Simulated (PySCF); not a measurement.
CH6O2SeSi.
Atom-mapped SMILES: `[CH3:1][O:2][Si@@H:3]([OH:4])[SeH:5]` (hydrogens: H6, H7, H8 on C1; H9 on Si3; H10 on O4; H11 on Se5)

The calculation used PySCF 2.14.0, PBE0-D3(BJ)/def2-SVP geometry optimisation, gas phase.

(1) What internal coordinates does the optimisation give?

Results:

(1) 
| bond | length (Å) | order |
| --- | --- | --- |
| C1–O2 | 1.402 | single |
| O2–Si3 | 1.651 | single |
| Si3–O4 | 1.647 | single |
| Si3–Se5 | 2.285 | single |
| C1–H6, C1–H7, C1–H8 | 1.103 | single |
| Si3–H9 | 1.484 | single |
| O4–H10 | 0.963 | single |
| Se5–H11 | 1.471 | single |

Bonds in one row agree within 0.01 Å and their mean is given. Orders are formal, as drawn. A selection of angles:
| angle | degrees |
| --- | --- |
| O2–C1–H6 | 112.0 |
| O2–C1–H8 | 108.6 |
| H6–C1–H7 | 108.0 |
| C1–O2–Si3 | 126.2 |
| O2–Si3–O4 | 109.3 |
| O2–Si3–Se5 | 104.8 |
| O2–Si3–H9 | 112.9 |
| O4–Si3–Se5 | 112.8 |
| O4–Si3–H9 | 105.8 |
| Se5–Si3–H9 | 111.5 |
| Si3–O4–H10 | 116.2 |
| Si3–Se5–H11 | 92.6 |

Dihedral angles: C1–O2–Si3–O4 177° (antiperiplanar); H10–O4–Si3–O2 68° (synclinal); H11–Se5–Si3–O2 169° (antiperiplanar).

Of the pairs four or more bonds apart, Se5···H6 is among the closest relative to their van der Waals radii: 3.17 Å, 102 % of the sum of Bondi's values. Si3 (oxygen-bound silicon) is distorted tetrahedral (angles from 104.8° to 112.9°). O4 (silanol oxygen) is bent (angle 116.2°).

Point group: C1 (no symmetry element, even within 0.4 Å). Whether it is a minimum is left open (no frequencies). One conformer, not necessarily the lowest (C1–O2–Si3–O4 177°, O2–Si3–O4–H 68°, O2–Si3–Se5–H 169°).

Run time: the PBE0-D3(BJ)/def2-SVP geometry optimisation behind this (11 atoms in its input) needed 2 min (wall time) on one thread of Arm Neoverse V1, with a peak memory of 0.53 GiB. The host was shared, so the time is rough.
